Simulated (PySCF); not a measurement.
Compound: CBrF₃.
InChI=1S/CBrF3/c2-1(3,4)5

Computed with PySCF at wB97X-D/def2-SVPD, non-relativistic, on one gas-phase PBE0-D3(BJ)/def2-SVP geometry that isn't relaxed in the solvent. The solvent is an IEF-PCM continuum (van der Waals radii × 1.2), and excitations are vertical TDDFT with non-equilibrium linear response and a frozen core. Only the electrostatic response of the medium enters. Spin–orbit coupling is left out although an atom past zinc is present.

Gas-phase singlets (H = HOMO, L = LUMO):

| state | E (eV) | λ (nm) | f | leading configurations |
| --- | --- | --- | --- | --- |
| S1 | 6.353 | 195 | 0.000 | H→L 96% |
| S2 | 6.353 | 195 | 0.000 | H-1→L 96% |
| S3 | 8.990 | 138 | 0.137 | H→L+1 92% |
| S4 | 8.991 | 138 | 0.137 | H-1→L+1 92% |
| S5 | 9.566 | 130 | 0.226 | H-2→L 75% |

Q: Give the list for chloroform (ε = 4.711), n² = 2.09.

A: 
```json
{"state": "S1", "E (eV)": "6.382", "λ (nm)": "194", "f": "0.000", "leading configurations": "H→L 96%", "change by rank (eV)": "+0.029"}
{"state": "S2", "E (eV)": "6.383", "λ (nm)": "194", "f": "0.000", "leading configurations": "H-1→L 96%", "change by rank (eV)": "+0.030"}
{"state": "S3", "E (eV)": "8.916", "λ (nm)": "139", "f": "0.184", "leading configurations": "H→L+1 89%", "change by rank (eV)": "-0.074"}
{"state": "S4", "E (eV)": "8.918", "λ (nm)": "139", "f": "0.184", "leading configurations": "H-1→L+1 89%", "change by rank (eV)": "-0.073"}
{"state": "S5", "E (eV)": "9.528", "λ (nm)": "130", "f": "0.323", "leading configurations": "H-2→L 77%", "change by rank (eV)": "-0.038"}
```

Q: How does the list change in acetone (ε = 20.49)?

A: 
```tsv
state	E (eV)	λ (nm)	f	leading configurations	change by rank (eV)
S1	6.400	194	0.000	H→L 96%	+0.047
S2	6.401	194	0.000	H-1→L 96%	+0.048
S3	8.928	139	0.178	H→L+1 88%	-0.062
S4	8.929	139	0.178	H-1→L+1 88%	-0.062
S5	9.547	130	0.304	H-2→L 76%	-0.019
```

Q: How do the frontier levels move from gas to acetone?

A: 
```json
{"orbital": "LUMO+2", "gas (eV)": "2.76", "solvent (eV)": "2.86", "change (eV)": "+0.10"}
{"orbital": "LUMO+1", "gas (eV)": "2.34", "solvent (eV)": "2.43", "change (eV)": "+0.09"}
{"orbital": "LUMO", "gas (eV)": "0.62", "solvent (eV)": "0.80", "change (eV)": "+0.18"}
{"orbital": "HOMO", "gas (eV)": "-11.17", "solvent (eV)": "-11.06", "change (eV)": "+0.11"}
{"orbital": "HOMO-1", "gas (eV)": "-11.17", "solvent (eV)": "-11.06", "change (eV)": "+0.11"}
{"orbital": "HOMO-2", "gas (eV)": "-13.43", "solvent (eV)": "-13.31", "change (eV)": "+0.12"}
{"orbital": "HOMO-3", "gas (eV)": "-14.76", "solvent (eV)": "-14.67", "change (eV)": "+0.09"}
```

The HOMO–LUMO gap goes from 11.79 to 11.86 eV.

Cost: 3 timed runs behind this (TDDFT wB97X-D/def2-SVPD; inputs of 5 atoms) needed 19 to 24 s of wall time each, on one thread (processor not recorded).
